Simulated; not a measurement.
A nudged elastic band was laid between two geometries of ClGaH3N + H4Si (11 atoms, charge 0, multiplicity 1).

Method: RKS PBE-D4/def2-mTZVP.

| Quantity | Value |
| --- | --- |
| movable images | 5 |
| climbing image | yes |
| spring | 5.0 eV/Å² |
| optimiser | quadratic models (default) |
| start path | through a guess of the saddle point |
| force threshold | 0.05 eV/Å |
| iteration limit | 60 |
| end points | relaxed |

Image 0:

```xyz
11
Properties=species:S:1:pos:R:3
Ga -0.046 -0.561 0.074
H -0.199 -1.417 1.367
Cl 1.863 -0.472 -0.978
N -1.361 0.407 -0.767
H -2.346 0.219 -0.587
H -1.215 0.704 -1.730
Si -0.037 2.701 1.134
H 0.674 3.656 2.043
H 0.267 3.036 -0.286
H -1.501 2.735 1.420
H 0.493 1.324 1.447
```

Image 6:

```xyz
11
Properties=species:S:1:pos:R:3
Ga 0.005 0.905 -0.594
H -0.463 -0.543 2.301
Cl 1.847 -0.047 -1.296
N -1.472 -0.050 -1.082
H -1.421 -0.866 -1.688
H -2.429 0.245 -0.903
Si 0.095 2.915 0.704
H 1.090 2.758 1.811
H 0.513 4.064 -0.161
H -1.247 3.223 1.295
H 0.073 -0.272 2.750
```

Q: What changes between the two ends?

A: Bonds broken: Ga1–H2, Si7–H11. Bonds formed: Ga1–Si7, H2–H11. ClGaH3N + H4Si becomes ClGaH5NSi + H2.

Q: What energy profile does the band end with?

A: The forces met the threshold. The highest image is number 3 of 0 to 6, 1.82 eV above the first end and 1.88 eV above the last; the last end lies 0.07 eV below the first. Beside the main top the profile has a ripple of under 15 meV (maxima at images 3, 5), which may be a very shallow well or noise. Neighbouring images differ by up to 1.9 eV, so the band resolves the path poorly. A vibrational analysis at the climbing image gives one clearly imaginary mode, 1223i cm⁻¹: a first-order saddle point. The orbitals stay closed-shell, which can raise the energy where a bond breaks towards radicals; this wasn't checked here.

```tsv
image	path coordinate (Å)	energy (eV)	Ga1–H2 (Å)	Si7–H11 (Å)	Ga1–Si7 (Å)
0	0.00	0.00	1.56	1.51	3.43
1	2.40	0.03	1.56	1.51	3.66
2	4.80	0.03	1.56	1.50	3.81
3	7.20	1.82	1.74	1.97	2.61
4	11.09	-0.07	3.60	4.76	2.40
5	14.98	-0.06	3.85	5.68	2.40
6	18.88	-0.07	3.27	3.79	2.39
```

Q: What is the geometry of the highest image?

A: 
```xyz
11
Properties=species:S:1:pos:R:3
Ga -0.033 0.282 -0.101
H -0.158 -0.533 1.427
Cl 2.016 0.018 -0.803
N -1.698 0.177 -0.931
H -1.737 0.773 -1.763
H -1.903 -0.778 -1.242
Si 0.030 2.565 1.165
H 1.287 2.836 1.929
H 0.030 3.419 -0.072
H -1.162 2.937 1.990
H -0.082 0.638 1.537
```

Time of the run: 3 min on 4 threads of Intel(R) Xeon(R) 6975P-C (Granite Rapids), on a shared host, peak memory 0.21 GiB.
